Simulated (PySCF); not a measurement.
hydrogen fluoride (hydrogen fluoride), singlet, geometry from GFN2-xTB; CASSCF(4,3)/STO-3G (PySCF).

Starting point, a job that works:

PySCF was given this input:
```python
from pyscf import gto, scf, mcscf
import numpy

mol = gto.Mole()
mol.atom = '''
    F    -0.00000000   -0.00000000   -0.09325170
    H     0.00000000    0.00000000    0.83926531
'''
mol.basis = 'sto-3g'
mol.verbose = 3
mol.build()

mf = scf.RHF(mol)
mf.kernel()
mc = mcscf.CASSCF(mf, 3, 4)
mc.fix_spin_(ss=0.0)
mc.kernel()
occ = numpy.linalg.eigvalsh(mc.fcisolver.make_rdm1(mc.ci, mc.ncas, mc.nelecas))[::-1]
ss = mc.fcisolver.spin_square(mc.ci, mc.ncas, mc.nelecas)[0]
print('natural occupations', occ.round(4), ' <S^2>', round(ss, 4))
```

It converges to -98.57359 Eh, a stationary point that keeps the default active orbitals (the two π lone pairs and σ*) and leaves the σ bonding orbital uncorrelated in the core.

Edit:
```diff
 mf.kernel()
-mc = mcscf.CASSCF(mf, 3, 4)
+mc = mcscf.CASSCF(mf, 3, 5)
 mc.fix_spin_(ss=0.0)
```

Problem. What does the program do after this edit?

Solution. The active electrons leave an odd number for the core. The run stops with an error: `AssertionError`.

Edit:
```diff
 mc.fix_spin_(ss=0.0)
+mc.max_cycle_macro = 1
 mc.kernel()
```

Problem. What does the program do after this edit?

Solution. max_cycle_macro is too small. The run stops after one macro cycle and is flagged as not converged, although here its energy and occupations already match those of the converged job: `natural occupations [1.9989 1.9989 0.0021]  <S^2> 0.0`.

Edit:
```diff
 mf.kernel()
-mc = mcscf.CASSCF(mf, 3, 4)
+mc = mcscf.CASSCF(mf, 7, 4)
 mc.fix_spin_(ss=0.0)
```

Problem. What happens when this is run?

Solution. The active space reaches past the basis. The run stops with an error: `AssertionError`.
